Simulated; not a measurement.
Reaction (cleavage of the B–Si bond): `B[SiH2]B[SiH2]C` + `[SiH3][SiH2]N[SiH2]Cl` → `BN([SiH2][SiH3])[SiH2]Cl` + `C[SiH2]B[SiH3]`

Calculated with an electronic-structure code (gas phase, PBE0-D4/def2-TZVP geometries, no zero-point term in ΔE). CBS: MP2 limit from def2 TZ/QZ plus the TZ coupled-cluster correction, frozen cores. Functionals use def2-TZVPP. B3LYP here is the variant with VWN-RPA as its local correlation; programs differ in this. One conformer a species, not always the lowest.

```csv
level,ΔE (kJ/mol),difference from CCSD(T)/CBS
PBE-D4,-125.4,10.4
r2SCAN-D4,-129.8,6.0
PBE0-D4,-129.3,6.5
B3LYP-D4,-137.8,-2.0
ωB97X-V,-135.4,0.4
ωB97M-V,-139.9,-4.1
B2PLYP,-139.3,-3.5
PBE,-123.5,12.3
r2SCAN,-129.3,6.5
PBE0,-127.6,8.2
B3LYP,-134.7,1.1
HF/def2-TZVPP,-141.3,-5.5
MP2/def2-TZVPP,-145.8,-10.0
SCS-MP2/def2-TZVPP,-145.3,-9.5
CCSD/def2-TZVPP,-138.1,-2.3
CCSD(T)/def2-TZVPP,-138.6,-2.8
HF/def2-QZVPP,-141.6,-5.8
MP2/def2-QZVPP,-144.3,-8.5
SCS-MP2/def2-QZVPP,-143.8,-8.0
HF/CBS(def2),-141.7,-5.9
MP2/CBS(def2),-143.0,-7.2
CCSD/CBS(def2),-135.4,0.4
CCSD(T)/CBS,-135.8,0
```

Largest T1 diagnostic among the species: 0.015.

The D4 term adds −3.2 kJ/mol with B3LYP and −1.7 kJ/mol with PBE0; it sums over pairs of atoms, weighted by their polarisabilities, and B3LYP, whose exchange is more repulsive, gets the larger term. From PBE to PBE0 (25 % exact exchange), in def2-TZVPP and without D4, ΔE moves by −4.1 kJ/mol.

CCSD(T)/CBS has its own doubt, a few kJ/mol and more with outer-core shells, so smaller differences from it don't rank the levels.

Wall-clock times of runs on species here (13 to 15 atoms): PBE-D4/def2-TZVPP single point (4 runs), 2.5 to 5.5 s each on 2 to 4 threads, plus one NVIDIA H100 GPU for one of the runs; PBE0-D4/def2-TZVP vibrational analysis, 6.3 min on 4 threads. They ran on various AMD EPYC and Arm Neoverse processors (where recorded). Some hosts and some GPUs were shared with other jobs. The program was a development build.
